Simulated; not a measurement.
Vertical ionisation from total energies

System: ClGa (SMILES [Cl][Ga]), singlet, at a GFN2-xTB geometry (such geometries of metal compounds can be far from the true shape). Level: the program with BLYP/cc-pVTZ. Sums are taken with unrounded values, so a last digit can differ.

Total energies at one geometry, open shells unrestricted:

```tsv
state	E (Eh)
charge +0, multiplicity 1	-2385.25138
charge +1, multiplicity 2	-2384.89412
charge +0, multiplicity 3	-2385.11431
```

Work out the vertical ionisation energy, the singlet-triplet gap.

IP = E(+1) - E(0) = 0.35726 Eh × 27.2114 eV/Eh = 9.72 eV. The triplet lies 0.13707 Eh = 3.73 eV above the singlet. All are values of this method in this basis, for the states on which the SCF converged; none is measured.
